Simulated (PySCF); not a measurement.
**Magnetic susceptibility: Cr(C6H6)2 (SMILES [cH]12->[Cr]3456789%10%11(<-[cH]1[cH]->3[cH]->4[cH]->5[cH]->62)<-[cH]1[cH]->7[cH]->8[cH]->9[cH]->%10[cH]->%111)**

Geometry (Å), atoms numbered from 1 in this order:
```xyz
25

Cr   -0.0015    0.0012    0.0001
C     1.0746    0.8986    1.7054
C    -0.2432    1.3909    1.6981
C    -1.3286    0.4957    1.6941
C    -1.0960   -0.8915    1.6968
C     0.2218   -1.3838    1.7024
C     1.3073   -0.4887    1.7070
H     1.9078    1.5862    1.7625
H    -0.4217    2.4564    1.7502
H    -2.3408    0.8737    1.7431
H    -1.9296   -1.5789    1.7474
H     0.4002   -2.4493    1.7573
H     2.3190   -0.8669    1.7654
C     0.4867    1.3202   -1.7011
C     1.3949    0.2461   -1.6910
C     0.9189   -1.0776   -1.6888
C    -0.4655   -1.3274   -1.6998
C    -1.3737   -0.2532   -1.7110
C    -0.8979    1.0707   -1.7110
H     0.8530    2.3363   -1.7553
H     2.4585    0.4373   -1.7375
H     1.6174   -1.9022   -1.7338
H    -0.8309   -2.3440   -1.7528
H    -2.4363   -0.4454   -1.7736
H    -1.5944    1.8955   -1.7738
```

The calculation used GIAO PBE/def2-SVP (def2-TZVP on Cr) magnetisability, rotational g tensor and spin-rotation constants, non-relativistic, gas phase (PySCF 2.14.0). Geometry: GFN2-xTB.

What are the magnetisability and the molar susceptibility?

Isotropic -2425 × 10⁻³⁰ J/T², or -146.1 × 10⁻⁶ cm³/mol; principal values -3615, -1833, -1828 × 10⁻³⁰ J/T², anisotropy 1784 × 10⁻³⁰ J/T² (root of half the summed squared differences of the principal values). The susceptibility is in cgs units.

Split it along the inertial axes a, b, c into diamagnetic and paramagnetic parts about the centre of mass, with the quadrupole moment.


```csv
axis,χ (10⁻⁶ cm³/mol),diamagnetic (10⁻⁶ cm³/mol),paramagnetic (10⁻⁶ cm³/mol),summed x² of all electrons (Å²),quadrupole Θ (D Å)
a,-217.7,-1061.0,843.3,264.0,-10.34
b,-110.3,-1650.5,1540.2,125.0,+5.17
c,-110.3,-1650.5,1540.2,125.0,+5.17
```
Anisotropies 2χaa − χbb − χcc = -214.9 and 2χbb − χaa − χcc = +107.4 × 10⁻⁶ cm³/mol. Θ is traceless in Buckingham's convention.

And the rotational g tensor?


```tsv
axis	rotational constant (GHz)	g	nuclear part	electronic part
a	1.4047	+0.0502	0.6067	-0.5565
b	0.7977	-0.0152	0.5621	-0.5772
c	0.7977	-0.0152	0.5620	-0.5772
```
Prolate top; isotopes 12C, 52Cr, 1H; no vibrational averaging.

The PySCF run behind this (25 atoms in its input) took 11 min on one thread of Intel Xeon at 2.5 GHz, with a peak memory of 1.8 GiB. The host was shared with other jobs, which can slow a run.
